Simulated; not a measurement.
Coupled-cluster run, CH9N3Si (`C[Si](N)(N)N`).

```yaml
crystal:
  periodic: [false, false, false]
  atoms:
    - {symbol: C, position_ang: [-1.339366, 0.882952, -0.534486]}
    - {symbol: Si, position_ang: [0.153510, -0.084181, 0.038262]}
    - {symbol: N, position_ang: [0.534922, 0.547446, 1.594160]}
    - {symbol: N, position_ang: [-0.264563, -1.739852, -0.183620]}
    - {symbol: N, position_ang: [1.630756, 0.065153, -0.818723]}
    - {symbol: H, position_ang: [-1.606900, 0.612088, -1.558339]}
    - {symbol: H, position_ang: [-2.213114, 0.692802, 0.097099]}
    - {symbol: H, position_ang: [-1.139548, 1.956520, -0.507216]}
    - {symbol: H, position_ang: [-0.201525, 0.836923, 2.216524]}
    - {symbol: H, position_ang: [1.320510, 0.183698, 2.109396]}
    - {symbol: H, position_ang: [-1.209244, -2.048554, -0.023094]}
    - {symbol: H, position_ang: [0.396030, -2.464020, 0.049048]}
    - {symbol: H, position_ang: [1.740560, -0.370156, -1.718983]}
    - {symbol: H, position_ang: [2.185071, 0.900082, -0.731326]}
basis:
  gaussian: {orbitals: def2-SVP}
correlation: {method: ccsd_t}
```

```sh
$ dft run in.yaml --threads 4 --pin off --events-out ev --progress --plain
```

Log, shortened:

```
Functional definition: HF
1216 factors; integrals over basis functions are off by at most 1.1e-3 eV
mean field evaluation 1: about -13471.1873 eV, gradient 4.9e1 eV
mean field evaluation 2: about -13471.1876 eV, gradient 4.9e1 eV
mean field evaluation 4: about -13476.4415 eV, gradient 3.3e0 eV
mean field evaluation 8: about -13476.4805 eV, gradient 9.5e-5 eV
mean field -13476.48052983 eV, -495.2515247848 hartree, gradient 2.8e-6 eV, S^2 0.000000; 0 other end points of the search recorded, 0 dependent functions left out
9 core orbitals not correlated: weight in the atoms' cores, before any rotation towards them, 1.000 or more for the frozen orbitals, at most 0.000 for the correlated occupied ones
reference -13476.48052983 eV, -495.2515247848 hartree; 16, 16 occupied and 94, 94 virtual orbitals, 1216 factors
second order -20.55024188 eV of doubles, -0.00000000 eV of singles
cycle   1  -21.46890674 eV  change   -9.2e-1 eV  update   8.5e-2
cycle   2  -21.94531252 eV  change   -4.8e-1 eV  update   2.5e-2
cycle   3  -22.03069916 eV  change   -8.5e-2 eV  update   1.0e-2
cycle   4  -22.02880706 eV  change    1.9e-3 eV  update   2.3e-3
cycle   5  -22.02891726 eV  change   -1.1e-4 eV  update   8.5e-4
cycle   6  -22.02891263 eV  change    4.6e-6 eV  update   2.5e-4
cycle   7  -22.02884229 eV  change    7.0e-5 eV  update   8.9e-5
cycle   8  -22.02883354 eV  change    8.8e-6 eV  update   2.8e-5
perturbative correction -0.55899079 eV, -0.0205425325 hartree
Total energy: -13499.06835416 eV, -496.0816120182 hartree
```

Run time 7 s (4 threads of a server CPU on a shared host); peak host memory 0.71 GiB.

Correlation energy per correlated electron: -0.706 eV. T1 diagnostic: 0.0091.

Hardware used for the timed runs behind this: 4 threads of Intel Xeon at 2.8 GHz (where recorded). Some machines were shared with other jobs. The program was a development build.
